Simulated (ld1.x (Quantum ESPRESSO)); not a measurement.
## Plane-wave convergence, TM potential for Np (Z = 93)

Np (Z = 93), norm-conserving Troullier–Martins (Kleinman–Bylander form), made with ld1.x (Quantum ESPRESSO) 7.5 (PBE, scalar-relativistic). Core [Xe] 4f14 5d10, reference 5f4 6s2 6p6 6d1 7s1 7p0 (charge +1). Waves: 6p (bound): rc 2.20 bohr; 6d (bound): rc 4.15 bohr; 5f (bound): rc 1.75 bohr; 6s (bound): rc 1.50 bohr. Local part: the s channel. Core correction: Bessel-smoothed model core, default radius (core density twice the valence density).

Occupied shells without a wave of their own: 7s. They enter only through the test configuration that unscreens the potential, and ld1.x also counts them in the model core charge.

The pseudo-atom Hamiltonian at the reference potential is diagonalised in spherical Bessel functions j_l(qr) that vanish at 20 bohr, with q² up to the cutoff. All-electron valence levels (Ry): 6p -2.2171, 7p -0.3952, 6d -0.5803, 5f -0.7656, 6s -4.1258, 7s -0.6942.

Task: How do the lowest levels (Ry) of each channel move with the cutoff, and are there ghosts?

Result:

```tsv
cutoff (Ry)	p #1	p #2	d #1	f #1	s #1	s #2	s #3	Σ f·Δε (mRy)
8	-2.1711	-0.3913	-0.5763	-0.0878	-3.4662	-0.5878	-0.1852	4423.7
15	-2.1961	-0.3943	-0.5803	-0.0915	-3.9565	-0.6643	-0.2046	3197.8
25	-2.2157	-0.3977	-0.5803	-0.0997	-4.0778	-0.6938	-0.2123	2775.0
40	-2.2167	-0.3979	-0.5803	-0.2372	-4.1040	-0.6967	-0.2130	2163.8
50	-2.2171	-0.3979	-0.5803	-0.4996	-4.1207	-0.6995	-0.2136	1075.8
70	-2.2171	-0.3979	-0.5803	-0.7338	-4.1241	-0.7004	-0.2139	131.2
100	-2.2171	-0.3979	-0.5803	-0.7654	-4.1256	-0.7006	-0.2139	1.6
140	-2.2172	-0.3979	-0.5803	-0.7655	-4.1258	-0.7006	-0.2139	0.4
400	-2.2172	-0.3979	-0.5803	-0.7656	-4.1258	-0.7006	-0.2139	0.0
```

Result: no extra level below or beside the all-electron valence levels (p, d, f, s tested); 10 mRy is reached at 90 Ry and 1 mRy at 110 Ry.

ld1.x takes every shell without a wave as core, so the model core holds the 7s electrons as well and exchange and correlation see them twice. This cancels in the reference configuration, but the file is broken for other ones, and its errors say nothing about a proper core correction. Its largest configuration-test error is -342 meV.

Cost: the run behind this took 3 s of wall time on one thread (processor not recorded).
